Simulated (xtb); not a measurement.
xtb input (GFN2-xTB):

```bash
xtb mol.xyz --gfn 2 --ohess tight --chrg -1 --uhf 1
```
mol.xyz:
```
4

Sb     0.03332520    -0.02458059     0.78012705
H     -0.86145912    -1.01178029    -0.28880346
H     -0.46755508     1.28131623    -0.26281367
H      1.37169458    -0.23335468    -0.23872220
```

Output:

```
-----------------------------------------------------------
     |                   =====================                   |
     |                           x T B                           |
     |                   =====================                   |
     |                         S. Grimme                         |
     |          Mulliken Center for Theoretical Chemistry        |
     |                    University of Bonn                     |
      -----------------------------------------------------------

   xtb is free software: you can redistribute it and/or modify it under
   the terms of the GNU Lesser General Public License as published by
   the Free Software Foundation, either version 3 of the License, or
   (at your option) any later version.

   xtb is distributed in the hope that it will be useful,
   but WITHOUT ANY WARRANTY; without even the implied warranty of
   MERCHANTABILITY or FITNESS FOR A PARTICULAR PURPOSE.  See the
   GNU Lesser General Public License for more details.

   Cite this work as:
   * C. Bannwarth, E. Caldeweyher, S. Ehlert, A. Hansen, P. Pracht,
     J. Seibert, S. Spicher, S. Grimme, WIREs Comput. Mol. Sci., 2020, 11,
     e01493. DOI: 10.1002/wcms.1493

   for GFN2-xTB:
   * C. Bannwarth, S. Ehlert and S. Grimme., J. Chem. Theory Comput., 2019,
     15, 1652-1671. DOI: 10.1021/acs.jctc.8b01176
   for GFN1-xTB:
   * S. Grimme, C. Bannwarth, P. Shushkov, J. Chem. Theory Comput., 2017,
     13, 1989-2009. DOI: 10.1021/acs.jctc.7b00118
   for GFN0-xTB:
   * P. Pracht, E. Caldeweyher, S. Ehlert, S. Grimme, ChemRxiv, 2019, preprint.
     DOI: 10.26434/chemrxiv.8326202.v1
   for GFN-FF:
   * S. Spicher and S. Grimme, Angew. Chem. Int. Ed., 2020, 59, 15665-15673.
     DOI: 10.1002/anie.202004239

   for ALPB and GBSA implicit solvation:
   * S. Ehlert, M. Stahn, S. Spicher, S. Grimme, J. Chem. Theory Comput.,
     2021, 17, 4250-4261. DOI: 10.1021/acs.jctc.1c00471

   for ddCOSMO and CPCM-X implicit solvation:
   * M. Stahn, S. Ehlert, S. Grimme, J. Phys. Chem. A,
     2023, XX, XXXX-XXXX. DOI: 10.1021/acs.jpca.3c04382

   for DFT-D4:
   * E. Caldeweyher, C. Bannwarth and S. Grimme, J. Chem. Phys., 2017,
     147, 034112. DOI: 10.1063/1.4993215
   * E. Caldeweyher, S. Ehlert, A. Hansen, H. Neugebauer, S. Spicher,
     C. Bannwarth and S. Grimme, J. Chem. Phys., 2019, 150, 154122.
     DOI: 10.1063/1.5090222
   * E. Caldeweyher, J.-M. Mewes, S. Ehlert and S. Grimme, Phys. Chem. Chem. Phys.
     2020, 22, 8499-8512. DOI: 10.1039/D0CP00502A

   for sTDA-xTB:
   * S. Grimme and C. Bannwarth, J. Chem. Phys., 2016, 145, 054103.
     DOI: 10.1063/1.4959605

   in the mass-spec context:
   * V. Asgeirsson, C. Bauer and S. Grimme, Chem. Sci., 2017, 8, 4879.
[...]
     3   1 H    0.713 --     1 Sb   0.676
     4   1 H    0.713 --     1 Sb   0.676
 ---------------------------------------------------------------------------

Topologies differ in total number of bonds
Writing topology from bond orders to xtbtopo.mol

molecular dipole:
                 x           y           z       tot (Debye)
Molecule has the following symmetry elements: (C2) 2*(sigma)
It seems to be the C2v point group
 q only:       -0.048      -0.022      -0.015
   full:       -0.154      -0.148      -0.053       0.559
molecular quadrupole (traceless):
                xx          xy          yy          xz          yz          zz
 q only:       -7.225      13.273      -2.656      -0.478      -0.071       9.881
  q+dip:       -6.605      12.378      -2.335      -0.374       0.012       8.940
   full:       -7.842      14.231      -2.934      -0.548      -0.112      10.776

           -------------------------------------------------
          |                Geometry Summary                 |
           -------------------------------------------------

      molecular mass/u    :      124.7836059
   center of mass at/Å    :        0.3526067       0.4001906       0.1111355
  moments of inertia/u·Å² :        0.3147442E+01   0.9974093E+01   0.1312078E+02
rotational constants/cm⁻¹ :        0.5355978E+01   0.1690142E+01   0.1284804E+01

           -------------------------------------------------
          |               Frequency Printout                |
           -------------------------------------------------
 projected vibrational frequencies (cm⁻¹)
eigval :       -0.00    -0.00    -0.00     0.00     0.00     0.00
eigval :      130.65   451.29   595.15   719.55  1180.70  1317.06
 reduced masses (amu)
   1:  1.73   2: 26.10   3:118.97   4:118.84   5: 93.60   6:  2.11   7:  2.47   8:  2.69
   9:  1.79  10:  2.80  11:  1.11  12:  2.15
 IR intensities (km·mol⁻¹)
   1: 44.40   2: 24.15   3:  7.10   4:  6.22   5:  5.78   6:  6.57   7:470.68   8:505.60
   9:******  10:******  11: 88.30  12:******
 Raman intensities (Ä⁴*amu⁻¹)
   1:  0.00   2:  0.00   3:  0.00   4:  0.00   5:  0.00   6:  0.00   7:  0.00   8:  0.00
   9:  0.00  10:  0.00  11:  0.00  12:  0.00
 output can be read by thermo (or use thermo option).
 writing <g98.out> molden fake output.
 recommended (thermochemical) frequency scaling factor: 1.0
           -------------------------------------------------
          |             Thermodynamic Functions             |
           -------------------------------------------------

c2v symmetry found (for desy threshold:  0.10E+00) used in thermo

          ...................................................
          :                      SETUP                      :
          :.................................................:
          :  # frequencies                           6      :
          :  # imaginary freq.                       0      :
          :  linear?                             false      :
          :  only rotor calc.                    false      :
          :  symmetry                              c2v      :
          :  rotational number                       2      :
          :  scaling factor                  1.0000000      :
          :  rotor cutoff                   50.0000000 cm⁻¹ :
          :  imag. cutoff                  -20.0000000 cm⁻¹ :
          :.................................................:

    mode    ω/cm⁻¹     T·S(HO)/kcal·mol⁻¹    T·S(FR)/kcal·mol⁻¹   T·S(vib)
   ------------------------------------------------------------------------
       1    130.65    -0.87549 ( 97.90%)    -0.76766 (  2.10%)    -0.87322
   ------------------------------------------------------------------------

   temp. (K)  partition function   enthalpy   heat capacity  entropy
                                   cal/mol     cal/K/mol   cal/K/mol   J/K/mol
 298.15  VIB   2.65                  775.974      5.453      4.533
         ROT   775.                  888.752      2.981     16.202
         INT  0.206E+04             1664.726      8.434     20.735
         TR   0.135E+28             1481.254      4.968     40.360
         TOT                        3145.9800    13.4024    61.0950   255.6214

       T/K    H(0)-H(T)+PV         H(T)/Eh          T*S/Eh         G(T)/Eh
   ------------------------------------------------------------------------
    298.15    0.501344E-02    0.150246E-01    0.290282E-01   -0.140036E-01
   ------------------------------------------------------------------------
Note: The following floating-point exceptions are signalling: IEEE_UNDERFLOW_FLAG IEEE_DENORMAL
normal termination of xtb

         :::::::::::::::::::::::::::::::::::::::::::::::::::::
         ::                  THERMODYNAMIC                  ::
         :::::::::::::::::::::::::::::::::::::::::::::::::::::
         :: total free energy          -3.866216696419 Eh   ::
         ::.................................................::
         :: total energy               -3.852213121005 Eh   ::
         :: zero point energy           0.010011182420 Eh   ::
         :: G(RRHO) w/o ZPVE           -0.024014757834 Eh   ::
         :: G(RRHO) contrib.           -0.014003575413 Eh   ::
         :::::::::::::::::::::::::::::::::::::::::::::::::::::

optimized geometry written to: xtbopt.xyz

           -------------------------------------------------
          | TOTAL ENERGY               -3.852213121005 Eh   |
          | TOTAL ENTHALPY             -3.837188500361 Eh   |
          | TOTAL FREE ENERGY          -3.866216696419 Eh   |
          | GRADIENT NORM               0.000149810732 Eh/α |
          | HOMO-LUMO GAP               2.910866615731 eV   |
           -------------------------------------------------

------------------------------------------------------------------------
------------------------------------------------------------------------
 total:
 SCF:
 ANC optimizer:
 analytical hessian:
```
